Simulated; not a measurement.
`[SiH3]NC(Cl)=[Se]` and `NC(Cl)=[Se]` differ in one atom or group.

PBE0-D4/def2-TZVP geometries, multiplicity 1. Each molecule was computed in one conformer, which needn't be the lowest.

Scalar relativity is left out up to krypton.

```tsv
property	`[SiH3]NC(Cl)=[Se]`
HOMO energy (ωB97M-V/def2-TZVPP) / eV	-8.47
ideal-gas entropy at 298 K and 1 bar (rigid rotor, harmonic PBE0-D4/def2-TZVP) / J/(mol·K)	355
HOMO–LUMO gap (PBE/def2-TZVPP) / eV	2.64
LUMO energy (PBE/def2-TZVPP) / eV	-2.61
HOMO–LUMO gap (PBE0/def2-TZVPP) / eV	4.54
zero-point energy (PBE0-D4/def2-TZVP) / kJ/mol	130.6
```

Q: Give the same properties after the change, and the shifts. (An estimate is asked.)

A: Computed: 
| property | `NC(Cl)=[Se]` | shift |
| --- | --- | --- |
| HOMO energy (ωB97M-V/def2-TZVPP) / eV | -8.40 | 0.07 |
| ideal-gas entropy at 298 K and 1 bar (rigid rotor, harmonic PBE0-D4/def2-TZVP) / J/(mol·K) | 308 | -47 |
| HOMO–LUMO gap (PBE/def2-TZVPP) / eV | 2.80 | 0.16 |
| LUMO energy (PBE/def2-TZVPP) / eV | -2.37 | 0.24 |
| HOMO–LUMO gap (PBE0/def2-TZVPP) / eV | 4.73 | 0.19 |
| zero-point energy (PBE0-D4/def2-TZVP) / kJ/mol | 89.8 | -40.8 |

With PBE0 the HOMO rises by 0.07 eV and the LUMO rises by 0.25 eV, so the gap widens by about 0.18 eV. PBE moves the HOMO by 0.08 eV and ωB97M-V by 0.07 eV. The zero-point energy changes by -40.8 kJ/mol with -9 modes.

Spin–orbit coupling is left out; it splits and shifts lone-pair levels of the heavy atoms by tenths of an eV.

Positive LUMOs are unbound, so they and the gaps depend on the basis.

Wall times of runs on species here (6 to 9 atoms): PBE0-D4/def2-TZVPP single point (2 runs), 2.8 to 5.5 s each; B97M-V/def2-TZVPP single point (2 runs), 7 to 9.5 s each; PBE0-D4/def2-TZVP relaxation (2 runs), 26 to 51 s each; PBE0-D4/def2-TZVP vibrational analysis (2 runs), 84 s to 2.8 min each. They ran on 2 to 4 threads of AMD EPYC 7B13 or Arm Neoverse V1 (where recorded). Some hosts were shared, so the times are rough. The program was a development build.
